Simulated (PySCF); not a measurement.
# Inner-shell spinors of the heavy atoms in W(CO)6 ([O+]#[C-]->[W](<-[C-]#[O+])(<-[C-]#[O+])(<-[C-]#[O+])(<-[C-]#[O+])<-[C-]#[O+], C6O6W)

Geometry:
```tsv
atom	x (Å)	y (Å)	z (Å)
W1	0.001	0.000	0.000
C2	-0.010	-0.003	2.010
O3	-0.018	-0.005	3.147
C4	0.010	0.004	-2.011
O5	0.016	0.008	-3.147
C6	2.011	0.008	0.006
O7	3.148	0.014	0.008
C8	-2.010	-0.009	-0.008
O9	-3.147	-0.015	-0.012
C10	-0.010	2.010	0.003
O11	-0.017	3.147	0.006
C12	0.011	-2.010	-0.001
O13	0.016	-3.147	0.000
```

Method: core levels at KT2/pcJ-1 (dyall-v2z on W), gas phase, Gaussian nuclear model, GFN2-xTB geometry; PySCF 2.14.0. The geometry comes from tight binding, so the shape of the complex may be an artefact.

Spinor energies are not binding energies: they lack relaxation and carry the functional's self-interaction error, while the splittings of deep shells compare well with spectra.

**Question.** List the spinor energies −ε of W1 between 25 eV and 9 keV with their spin–orbit splittings (spin–orbit X2C-1e with SNSO screening).

**Answer.** 
```
shell  −ε (eV)  splitting (eV)
   3s   2761.2                
3p1/2   2526.0          292.34
3p3/2   2233.7                
3d3/2   1842.4           63.37
3d5/2   1779.0                
   4s    570.6                
4p1/2    473.1           67.62
4p3/2    405.5                
4d3/2   246.45           12.56
4d5/2   233.90                
4f5/2    34.51            2.22
4f7/2    32.29                
   5s    78.17                
5p1/2    49.62            9.51
5p3/2    40.12
```

Run time: the KT2/pcJ-1 W:dyall-v2z NMR shielding run behind this (13 atoms in its input) took 6.6 min (wall time) on 2 threads of Intel Xeon Platinum 8259CL, with a peak memory of 3.5 GiB. The host was shared with other jobs, which can slow a run.
